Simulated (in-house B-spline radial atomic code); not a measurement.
Successive ionisation energies of lawrencium; each step leads to the configuration of the next row (after the last: [Kr] 4d10 4f14). Dirac energy differences include first-order Breit, QED and recoil terms. NIST's values go from ground level to ground level; the uncertainty of those that are theory runs from under 0.1 % in few-electron ions to several per cent in heavy many-electron ones. Computed with a radial B-spline atomic code at the basis-set limit: Dirac-Hartree-Fock, jj configuration that fills j = l - 1/2 first, finite nuclei.

A number in brackets counts the electrons of a j subshell.

| ion | configuration | ionisation energy (eV) | tabulated value (eV) | tabulated kind | computed minus tabulated (eV) | highest orbital | largest mean radius (bohr) |
| --- | --- | --- | --- | --- | --- | --- | --- |
| Lr35+ | [Xe] 4f14 | 1274.9 | 1280 | tabulated theory | -5.1 | 5p3/2 | 0.57073 |
| Lr36+ | [Kr] 4d10 4f14 5s2 5p1/2(2) 5p3/2(3) | 1315.0 | 1320 | tabulated theory | -5.0 | 5p3/2 | 0.56732 |
| Lr37+ | [Kr] 4d10 4f14 5s2 5p1/2(2) 5p3/2(2) | 1355.5 | 1360 | tabulated theory | -4.5 | 5p3/2 | 0.56431 |
| Lr38+ | [Kr] 4d10 4f14 5s2 5p1/2(2) 5p3/2(1) | 1396.2 | 1410 | tabulated theory | -13.8 | 5p3/2 | 0.56133 |
| Lr39+ | [Kr] 4d10 4f14 5s2 5p1/2(2) | ? | ? | tabulated theory | ? | ? | ? |
| Lr40+ | [Kr] 4d10 4f14 5s2 5p1/2(1) | ? | ? | tabulated theory | ? | ? | ? |
| Lr41+ | [Kr] 4d10 4f14 5s2 | 1764.8 | 1760 | tabulated theory | 4.8 | 5s1/2 | 0.4939 |
| Lr42+ | [Kr] 4d10 4f14 5s1 | 1813.2 | 1810 | tabulated theory | 3.2 | 5s1/2 | 0.49138 |

(1) Fill in the row of Lr39+.

(2) Fill in the row of Lr40+.

Results:

(1) ionisation energy (eV): 1588.5; tabulated value (eV): 1570; computed minus tabulated (eV): 18.5; highest orbital: 5p1/2; largest mean radius (bohr): 0.50452.

(2) ionisation energy (eV): 1635.7; tabulated value (eV): 1620; computed minus tabulated (eV): 15.7; highest orbital: 5p1/2; largest mean radius (bohr): 0.50162.

Cost: 9 timed runs behind this needed 0.65 to 1.7 s of wall time each (median 0.97 s), on one thread (processor not recorded).
